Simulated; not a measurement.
H8NSi3, charge +1, singlet, at a GFN2-xTB geometry (a state made from the parent by changing its charge); PBE0/def2-SVP.

The input:
Input:
```yaml
crystal:
  periodic: [false, false, false]
  atoms:
    - {symbol: Si, position_ang: [-1.55075313, 0.89716388, -0.06912409]}
    - {symbol: N, position_ang: [-0.10998865, 0.06363220, -0.00490269]}
    - {symbol: Si, position_ang: [0.01475963, -1.74910214, -0.26822658]}
    - {symbol: Si, position_ang: [1.50349821, 0.87073790, 0.33590221]}
    - {symbol: H, position_ang: [-2.77609335, 0.16803312, -0.33254431]}
    - {symbol: H, position_ang: [-1.54522544, 2.33199805, 0.13992357]}
    - {symbol: H, position_ang: [0.78229816, -1.87956521, -1.50035757]}
    - {symbol: H, position_ang: [-1.37520083, -2.18525342, -0.38689204]}
    - {symbol: H, position_ang: [0.69207057, -2.24524977, 0.92246084]}
    - {symbol: H, position_ang: [1.91513349, 0.31900846, 1.62059431]}
    - {symbol: H, position_ang: [1.18338014, 2.29622827, 0.37834173]}
    - {symbol: H, position_ang: [2.34849174, 0.48618017, -0.78692921]}
basis:
  gaussian:
    orbitals: def2-SVP
    point_charges:
      - {charge: -1.0, position_ang: [-1.1999, 0.8713, 5.6808]}
hamiltonian:
  xc: pbe0
total_charge: 1
```

Question: What does the program print? Leave out banner, timings and long lists.

Answer: 
```
Functional definition: PBE0
1224 factors; their error is unknown
mean field evaluation 1: about -25217.2718 eV, gradient 7.1e1 eV
mean field evaluation 2: about -25173.3533 eV, gradient 1.3e2 eV
mean field evaluation 4: about -25228.0858 eV, gradient 3.8e0 eV
mean field evaluation 8: about -25228.1254 eV, gradient 4.4e-2 eV
mean field evaluation 16: about -25228.2728 eV, gradient 9.0e-6 eV
mean field -25228.27282203 eV, -927.1219258722 hartree, gradient 9.0e-6 eV, S^2 0.000000; 0 other end points of the search recorded, 0 dependent functions left out
reference -25228.27285192 eV, -927.1219269706 hartree; 28, 28 occupied and 80, 80 virtual orbitals, 1224 factors
Total energy: -25228.27285192 eV, -927.1219269706 hartree
```
